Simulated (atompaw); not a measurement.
# Logarithmic derivatives: hafnium (Hf), PAW (atompaw)

* Element: Hf (Z = 72)
* Generator: atompaw 4.2.0.5
* Type: PAW
* Functional: PBE
* Relativity: scalar-relativistic
* Frozen core: [Xe] 4f14
* Valence charge: 4
* Reference configuration: 5d2.5 6s1.5 6p0
* Partial waves: 6s (bound): rc 3.00 bohr; 6s channel at 1.15 Ry: rc 3.00 bohr; 6p (bound, empty): rc 3.00 bohr; 6p channel at 0.75 Ry: rc 3.00 bohr; 5d (bound): rc 1.85 bohr; 5d channel at 1.3 Ry: rc 3.00 bohr
* Local potential: troulliermartins scheme with l = 3 at 0 Ry, radius 2.65 bohr
* Core correction: smooth core density matched at 2.65 bohr
* Augmentation charge: gaussian compensation charge, radius 2.85 bohr; PAW radius 3.00 bohr; waves and projectors: custom polynom gramschmidtortho

The phase is arctan(r·u′/u) with u = r·R(r), unwrapped; energies in Ry, scanned from -2 to 5 Ry. A pole is an energy at which the radial function vanishes at the test radius. The pseudo phase is shifted by a multiple of π to meet the all-electron one at the reference energy, and phase errors are pseudo minus all-electron; the curves can meet again beyond the range given. Levels narrower than the energy grid can be missing from the lists of poles.

Problem. For each channel, where are the poles, and over which energies does the pseudopotential scatter like the atom?

Solution.

| channel | radius (bohr) | reference energy (Ry) | poles, all-electron | poles, pseudo | unbroken range about the reference energy with phases within 0.05 rad | phase error 1 Ry above the reference energy (rad) |
| --- | --- | --- | --- | --- | --- | --- |
| s | 3.00 | -0.36 | 1.40 | 1.40 | below 4.1 | -0.000 |
| p | 3.00 | -0.10 | 2.71 | 2.70 | the whole range | +0.000 |
| d | 3.00 | -0.17 | 0.33 | 0.32, 3.77 | below 2.0 | -0.001 |

Note: ghost states, extra bound levels that the all-electron valence spectrum of the same l lacks: s at -80.4 eV, p at -35.9 eV. A true bound ghost makes a file unfit for plane-wave use.

Phases in the d channel:

```tsv
E (Ry)	all-electron	pseudo
-2.00	1.324	1.321
-1.52	1.279	1.276
-1.04	1.190	1.187
-0.56	0.885	0.881
-0.08	-1.103	-1.104
0.40	-1.605	-1.607
0.88	-1.758	-1.759
1.36	-1.909	-1.909
1.84	-2.217	-2.232
2.32	-3.255	-3.457
2.80	-4.199	-4.349
3.28	-4.466	-4.588
3.76	-4.579	-4.711
4.24	-4.643	-4.821
4.72	-4.688	-4.988
```

The atompaw run behind this took 6.7 s of wall time on one thread (processor not recorded).
